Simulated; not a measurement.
`C[SiH2][Al]([F])[SiH3]` + `[BH2][AlH][CH3]` → `[BH2][AlH][CH2][SiH3]` + `C[SiH2][AlH][F]`  (formal exchange of groups at the Si–Al bond)

Computed with an electronic-structure code on PBE0-D4/def2-TZVP structures; ΔE is electronic, products minus reactants. CCSD(T)/CBS adds triple-zeta CCSD(T) − MP2 to the extrapolated MP2 energy (def2 sets, frozen cores). Functionals use def2-TZVPP. B3LYP here is the variant with VWN-RPA as its local correlation; programs differ in this. Each species was taken in one conformer, which may not be the lowest.

(1) Is it downhill or uphill in electronic energy at CCSD(T)/CBS, and by how much? (An estimate is asked.)

(2) What do these levels give: r2SCAN-D4, B3LYP-D4, ωB97X-V, ωB97M-V, CCSD/def2-TZVPP, CCSD/CBS(def2)? (An estimate is asked.)

Largest T1 diagnostic among the species: 0.013.

Answers

(1) The program gave: Downhill: ΔE = -3.9 kJ/mol.

(2) The program gave: r2SCAN-D4 1.6, B3LYP-D4 0.4, ωB97X-V -2.5, ωB97M-V -8.2, CCSD/def2-TZVPP -3.5, CCSD/CBS(def2) -4.4 kJ/mol.

From PBE to PBE0 (25 % exact exchange), in def2-TZVPP and without D4, ΔE moves by −5.5 kJ/mol.

Wall-clock times of runs on species here (9 to 13 atoms): PBE0-D4/def2-TZVPP single point (4 runs), 2.5 to 4.5 s each; CCSD(T)/def2-TZVPP single point (4 runs), 32 s to 9.5 min each. They ran on 2 to 4 threads of Arm Neoverse V1 or Arm Neoverse V2. The hosts were shared, so the times are rough. The program was a development build.
